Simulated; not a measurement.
Cost against result

Saddle point of CH6AlNO, singlet (CH₆AlNO ([CH3][NH][AlH][OH]) → CH₅N ([CH3][NH2]) + AlHO ([OH][Al]) (still joined by a long Al–N bond); bonds formed: N2–H4; bonds broken: Al1–H4; bonds weakened to dative contacts: Al1–N2), PBE0-D4/def2-TZVP structure:

```
atom    x (Å)    y (Å)    z (Å)
 Al1  -0.8661  -0.9703  -0.7528
  N2   0.4294   0.0424   0.1700
  C3   0.1210   1.1377   1.0701
  H4  -0.2746  -1.1465   0.8161
  O5  -0.2488  -1.3423  -2.3050
  H6   1.4253  -0.0074  -0.0431
  H7   0.2166   2.1071   0.5735
  H8   0.7625   1.1394   1.9555
  H9  -0.9216   1.0367   1.3951
 H10  -0.6437  -1.9968  -2.8795
```

Barriers are electronic and count from the start structure reached by relaxing down the imaginary mode.

Computed with an electronic-structure code (basis: as named in each row); correlated methods freeze the cores. B3LYP uses VWN-RPA correlation. Extrapolation: Hartree–Fock as exp(−7.88 √X), correlation as X^−2.97.

Times are rough, for one single point on 4 threads of a shared host (Intel Xeon).

The estimate by CCSD(T) at an estimated basis limit (MP2 extrapolated from triple and quadruple zeta, plus CCSD(T) − MP2 in triple zeta) is 2.867 eV.

```
      method       basis  time (s)  barrier (eV)  method less estimate
          HF      STO-3G   under 1         5.691                 2.823
      PBE-D4      STO-3G         2         3.624                 0.757
       SPW92    def2-SVP         2         2.230                -0.637
      PBE-D4    def2-SVP         2         2.382                -0.485
    B3LYP-D4       6-31G         3         2.547                -0.320
     PBE0-D4    def2-SVP         3         2.739                -0.128
       SPW92  def2-TZVPP         4         2.278                -0.589
     BLYP-D4  def2-TZVPP         5         2.545                -0.322
    BHLYP-D4  def2-TZVPP         5         3.211                 0.344
CAM-B3LYP-D4  def2-TZVPP         5         3.013                 0.145
      PBE-D4  def2-TZVPP         6         2.424                -0.443
    B3LYP-D4  def2-TZVPP         6         2.818                -0.049
     PBE0-D4  def2-TZVPP         6         2.766                -0.101
   r2SCAN-D4  def2-TZVPP         7         2.699                -0.168
  r2SCAN0-D4  def2-TZVPP         7         2.937                 0.070
     wB97M-V    def2-SVP         8         2.898                 0.031
     CCSD(T)    def2-SVP        10         2.866                -0.001
    PBE-QIDH  def2-TZVPP        10         2.998                 0.131
      B2PLYP  def2-TZVPP        10         2.885                 0.018
  RPA on PBE  def2-TZVPP        11         2.756                -0.111
     wB97X-V  def2-TZVPP        12         3.082                 0.215
     wB97M-V  def2-TZVPP        12         2.946                 0.079
      B97M-V  def2-TZVPP        13         2.818                -0.049
         MP2  def2-QZVPP        61         2.926                 0.059
     CCSD(T)  def2-TZVPP        77         2.870                 0.002
```

All methods are single points on the PBE0-D4 structures.

The T1 diagnostic stays at or below 0.017. The restricted Hartree–Fock reference is unstable towards an unrestricted one at one or more of these structures. A large double-excitation amplitude points to some diradical character; no triplet was computed.

Labels in which every atom is bracketed show which atoms are joined, not bond orders.
